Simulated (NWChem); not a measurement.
|  | SMILES | formula | geometry optimised at |
|---|---|---|---|
| A | [I][Tl] | TlI | PBE0/def2-SVP |
| B | O(C)C(=O)OC | C3H6O3 | PBE0/def2-SVP |
| C | O=S(=O)=O | SO3 | B3LYP/6-31G* (spherical d) |
| D | [AlH3] | AlH3 | PBE0-D3(BJ)/def2-TZVP |

### Question
Rank by lowest singlet excitation energy, lowest first, as NWChem gives it at B3LYP/def2-SVP, TDA; def2 core potentials past Kr. Flexible species stand in one conformer each, which need not be the lowest.

### Answer
A (3.48 eV), C (4.73 eV), D (5.20 eV), B (7.04 eV)
